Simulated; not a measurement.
Results at the PBE0-D4/def2-TZVP geometry: ideal-gas entropy at 298 K and 1 bar (rigid rotor, harmonic PBE0-D4/def2-TZVP) 312 J/(mol·K); HOMO–LUMO gap (ωB97M-V/def2-TZVPP) 11.29 eV; HOMO energy (ωB97M-V/def2-TZVPP) -9.08 eV.

Each molecule was computed in one conformer, which needn't be the lowest.

**Question.** Which molecule gave them?
A. `CNBS`
B. `C=C1[SiH2]C1=O`
C. `BSCN`
D. `BNCS`

**Answer.** A. The others give `BNCS`: 311, 11.11, -9.43; `C=C1[SiH2]C1=O`: 333, 7.97, -8.64; `BSCN`: 315, 10.53, -9.64.

Wall times of runs on species here: PBE0-D4/def2-TZVP vibrational analysis (4 runs), 2.4 to 2.9 min each. They ran on 2 threads of various Arm Neoverse and Intel Xeon processors. Shared hosts; development build.
